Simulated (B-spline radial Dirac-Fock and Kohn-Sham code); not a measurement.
**Dipole and non-dipole photoemission parameters of Pu 4d5/2**

System: the free plutonium atom, 1s2 2s2 2p6 3s2 3p6 3d10 4s2 4p6 4d10 4f14 5s2 5p6 5d10 5f6 6s2 6p6 7s2; threshold 798.0 eV (tabulated edge). Calculated with a radial B-spline solver, using Dirac-Hartree-Slater photoionisation with a Latter tail; cross sections with all multipoles, angular parameters from the dipole term and its interference with E2.

For linearly polarised light dσ/dΩ = σ/(4π) [1 + β P₂(cos θ) + (δ + γ cos²θ) sin θ cos φ], with θ from the polarisation vector and φ the angle between the beam and the projection of the electron momentum on the plane normal to the polarisation.

```
hν (eV)  σ (kb)       β       γ       δ
    878     367  -0.296  -0.023  -0.034
 1253.6     296   0.559   0.227   0.108
   1370     270   0.720   0.233   0.073
   2070     148   1.160   0.006   0.010
   2470     107   1.255  -0.055   0.009
   2570    99.1   1.271  -0.061   0.010
   2920    76.8   1.314  -0.060   0.015
   2940    75.7   1.316  -0.059   0.015
 2984.4    73.4   1.320  -0.056   0.016
   2990    73.1   1.320  -0.056   0.016
   4460    29.7   1.367   0.154   0.039
   7250       ?       ?       ?       ?
 9251.7    4.20   1.259   1.032   0.117
  12100    1.88   1.179   1.432   0.163
```

**Question.** Give the values at 7250 eV.

**Answer.** σ = 8.40 kb, β = 1.316, γ = 0.691, δ = 0.084.
